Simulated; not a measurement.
The numbers below are computed, except where a source is named.
Al IV, 10 electrons, occupied as [Ne] (the NIST ground configuration). Code: a radial shooting solver on a logarithmic mesh with Libxc functionals. Model: scalar-relativistic Kohn-Sham, SCAN, spin-polarised, spherical densities, finite nucleus; meta-GGA in the generalised Kohn-Sham scheme; Fermi nuclear charge, rms radius 3.061 fm.

Normalised radial functions P(r) = r R(r), r in bohr:

r	1s	2s	2p
0.009513	0.7705	0.2015	0.0060
0.01289	0.9981	0.2606	0.0108
0.01747	1.2730	0.3314	0.0192
0.02368	1.5899	0.4118	0.0338
0.03209	1.9304	0.4949	0.0587
0.04315	2.2482	0.5653	0.0987
0.05848	2.5001	0.6036	0.1646
0.07925	2.5969	0.5734	0.2661
0.1074	2.4619	0.4344	0.4127
0.1456	2.0657	0.1556	0.6068
0.1973	1.4723	-0.2608	0.8371
0.2652	0.8610	-0.7308	1.0571
0.3595	0.3748	-1.1419	1.2135
0.4872	0.1133	-1.3154	1.2257
0.6603	0.0207	-1.1756	1.0588
0.8948	0.0020	-0.8063	0.7554
1.203	0.0001	-0.4131	0.4301
1.63	0.0000	-0.1405	0.1756
2.21	0.0000	-0.0283	0.0468

1s: eigenvalue -1556.8 eV, 0 radial nodes, <r> = 0.120 bohr, 90 % of the charge inside 0.215 bohr. 2s: eigenvalue -146.21 eV, 1 radial node at r = 0.165 bohr, <r> = 0.621 bohr, 90 % of the charge inside 0.980 bohr. 2p: eigenvalue -105.82 eV, 0 radial nodes, <r> = 0.595 bohr, 90 % of the charge inside 1.00 bohr.

The calculation behind this took 0.1 s of wall time on one thread (processor not recorded).
